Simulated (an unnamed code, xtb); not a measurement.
PBE against r2SCAN for silicon dioxide molecule, multiplicity 1. Each level is taken at its own relaxed geometries (xtb for GFN-FF, GFN1-xTB; the unnamed code for the rest; where no basis is named, def2-TZVP; correlated levels with the program's default frozen cores; DFT functionals carry a dispersion term only where D3 is named; B3LYP without a tag has the VWN-RPA local term).

The structure compared is the lowest at r2SCAN among those that both levels reach and that pass the checks made (modes over 15 cm⁻¹, clear bonding, no singlet with degenerate open orbitals and, where defined, T1 under 0.022 for singlets or 0.03 for open shells and <S²> within 0.1 of the pure value). Its geometry at r2SCAN:

```xyz
3

O     -1.5001     0.1278     0.1490
Si     0.0000     0.0000     0.0000
O      1.5001    -0.1279    -0.1490
```
Charge 0, spin multiplicity 1.

```tsv
quantity	GFN-FF	GFN1-xTB	B3LYP/6-31G*	HF/STO-3G	LDA/6-31G*	PBE	r2SCAN	MP2
lost O–Si; formed O–O (bonds: 1 O–O, 1 O–Si) (C∞v) above O=[Si]=O (D∞h) (kcal/mol)	-	142.9	89.6	-	79.4	?	99.6	-
mean O–Si bond (Å)	1.512	1.491	1.520	1.537	1.525	?	1.513	1.524
highest mode (cm⁻¹)	-	1551	1447	1101	1432	?	1449	1421
harmonic zero-point energy (kcal/mol)	-	4.40	4.23	3.22	4.16	?	4.31	4.22
```

Question: Estimate the withheld PBE values from the levels shown.

Answer: 
- lost O–Si; formed O–O (bonds: 1 O–O, 1 O–Si) (C∞v) above O=[Si]=O (D∞h) (kcal/mol), PBE: 90.9
- mean O–Si bond (Å), PBE: 1.527
- highest mode (cm⁻¹), PBE: 1392
- harmonic zero-point energy (kcal/mol), PBE: 4.14

PBE − r2SCAN: lost O–Si; formed O–O (bonds: 1 O–O, 1 O–Si) (C∞v) above O=[Si]=O (D∞h) (kcal/mol) -8.7; mean O–Si bond (Å) +0.014; highest mode (cm⁻¹) -57; harmonic zero-point energy (kcal/mol) -0.17.

A dash: that level gave no like point that passes the checks, or, for GFN-FF, its modes and saddle points are not compared.

Energy differences are electronic, without zero-point terms. The ab initio and DFT runs are restricted. Only some starts were tried; other isomers or loose complexes may lie lower. Modes are matched by rank, not by symmetry. CCSD(T) was run as well, but none of its ends passes the checks.

r2SCAN is itself an approximate functional, so these are differences between two approximations. Differences are taken before rounding.
GFN-FF builds its bonding topology from the geometry at which each relaxation starts.
Bonds are judged by distance (1.2 times the sum of covalent radii, 1.32 for bridging hydrogen, 1.5 where pieces are held stiffly; atoms across a flat four-ring of two O, N, S or halogen bridges, and doubly bridged s-block atoms, are not joined).
